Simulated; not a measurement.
Question: These are the eigenvalues of the occupied orbitals of an atom or ion with whole-number occupations (eV). Method: scalar-relativistic Kohn-Sham, LB94 model potential, spin-polarised, spherical densities, finite nucleus; Fermi nuclear charge, rms radius of each element as measured or else 0.836 A^(1/3) + 0.57 fm; computed with a radial shooting solver on a logarithmic mesh with Libxc functionals.

1s up: -107636.9
1s down: -107620.0
2s up: -27197.95

Which element is it, and in what charge state? The configuration may be excited. Open shells, if any, are filled with parallel spins first.

Answer: Z = 85, astatine, charge +82: At82+ in [He] 2s1. The list shows which subshells hold electrons but not how many an open one holds; the 1s level, -3955.6 hartree, gives Z - s = 88.9 by -(Z - s)^2/2, which with screening and relativity narrows Z to a few neighbours, and the depths of the outer levels then fix element, charge and occupations together.

Time and hardware: the run behind this took 0.04 s (wall time) on one thread (processor not recorded).
